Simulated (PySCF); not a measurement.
## Polarisability and C₆ of Po²⁺ (polonium, charge +2)

[Xe] 4f14 5d10 6s1 6p3, high-spin 5S determinant (an excited configuration). Computed with PySCF 2.14 in ANO-RCC-VTZP, with the spin-free X2C one-electron Hamiltonian (Gaussian nucleus). Coupled (time-dependent) response in atomic units; α is the mean over directions. The basis has no added diffuse functions, which lowers α and C₆.

| method | mean α (bohr³) | C₆ (like pair) | S(−4) |
| --- | --- | --- | --- |
| UHF | 15.26 | 121.3 | 42.50 |
| PBE | 15.77 | 126.4 | 46.96 |

S(−4) is the Cauchy moment in α(ω) = α(0) + S(−4) ω² + …

α(iu) at PBE:

```csv
u (hartree),α(iu) (bohr³)
0,15.77
0.0500,15.65
0.100,15.31
0.200,14.12
0.300,12.57
0.500,9.522
0.750,6.804
1.00,5.118
1.50,3.298
2.00,2.360
3.00,1.411
5.00,0.6748
```

A single London oscillator, α(iu) = α/(1 + u²/ω²), gives C₆ = (3/4) ω α². Matching the computed C₆ needs ω = 4 × 126.4 / (3 × 15.77²) = 0.678 hartree.

For an ion, C₆ is the dispersion term alone; charge-induced terms of lower order in 1/R come first.

Spin-orbit coupling, which splits the p, d and f shells strongly at this Z, is absent. Spin-orbit coupling is strong in this species (close to jj coupling), so the high-spin LS determinant is a model state, not a physical level.
